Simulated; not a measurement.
The structure below was handed to an optimiser as a first guess. Ge3H7 (intended: SMILES [GeH2][GeH2][GeH3]), all coordinates scaled by 0.88.

```xyz
10

Ge     2.0666     0.4816     0.3966
Ge     0.2601    -0.5669    -0.2210
Ge    -1.6281     0.1587     0.3763
H      3.0152    -0.1374    -0.3898
H      2.0119     1.6226    -0.3827
H      0.2491    -0.7381    -1.5595
H      0.3277    -1.8506     0.1736
H     -2.5883    -0.7495     0.3340
H     -2.0697     1.1696    -0.3502
H     -1.6445     0.6099     1.6228
```
Charge 0, spin multiplicity 2.

Does this structure survive relaxation with PBE0/def2-TZVP, unrestricted as run, and what comes out?

After 13 energy evaluations the energy has fallen by 454.6 kJ/mol and the intended bonds are there. The end point (C1): minimum.

Final geometry:
```xyz
10

Ge     2.1647     0.5676     0.1756
Ge     0.2508    -0.8373    -0.3149
Ge    -1.7985     0.2200     0.4345
H      3.5093    -0.0091    -0.3187
H      2.0080     2.0088    -0.3557
H      0.1612    -1.1316    -1.8283
H      0.4400    -2.1823     0.4104
H     -3.0114    -0.6736     0.1260
H     -1.9850     1.5688    -0.2791
H     -1.7390     0.4688     1.9503
```

At the end point <S²> = 0.75. Bonds are judged by distance (1.2 times the sum of covalent radii, 1.32 for bridging hydrogen, 1.5 where pieces are held stiffly; atoms across a flat four-ring of two O, N, S or halogen bridges, and doubly bridged s-block atoms, are not joined).
